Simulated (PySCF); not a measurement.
A series of related compounds: SMILES [F][Ti+]1234([F])([F])<-[cH]5[cH]->1[cH]->2[cH-]->3[cH]->45, C5H5F3Ti; `[H][Ti+]1234([H])([H])<-[cH]5[cH]->1[cH]->2[cH-]->3[cH]->45`, C5H8Ti; `[Cl][Ti+]1234([Cl])([Cl])<-[cH]5[cH]->1[cH]->2[cH-]->3[cH]->45`, C5H5Cl3Ti.

PySCF 2.14 calculation with geometry: PBE0-D3(BJ)/def2-SVP and shielding tensors at B3LYP/pcSseg-1 (pcSseg-2 on Ti) (GIAO); non-relativistic Hamiltonian, one computed conformer, equivalent nuclei averaged, no solvent model.

References, each an isolated molecule treated in the same way: TiCl4 for 49Ti (-1001.30 ppm); TMS for 13C (179.24 ppm).

(1) How does the 49Ti shift change along the series?

(2) How does the 13C shift change along the series?

Results:

(1) 
| compound | change | δ (ppm) | HOMO–LUMO gap (eV) |
| --- | --- | --- | --- |
| TiCpF3 | ligand (all three): Cl to F | -1139 | 5.42 |
| TiCpH3 | ligand (all three): Cl to H | 507 | 5.29 |
| TiCpCl3 | base | -491 | 4.57 |

(2) 
```json
{"compound": "TiCpF3", "change": "ligand (all three): Cl to F", "δ (ppm)": "124.1", "HOMO–LUMO gap (eV)": "5.42"}
{"compound": "TiCpH3", "change": "ligand (all three): Cl to H", "δ (ppm)": "121.1", "HOMO–LUMO gap (eV)": "5.29"}
{"compound": "TiCpCl3", "change": "base", "δ (ppm)": "125.4", "HOMO–LUMO gap (eV)": "4.57"}
```

Time and hardware: 3 timed runs behind this (B3LYP/pcSseg-1 Ti:pcSseg-2 NMR shielding; inputs of 14 atoms) needed 39 s to 2.2 min of wall time each, on one thread of AMD EPYC or Arm Neoverse V1. The hosts were shared with other jobs.
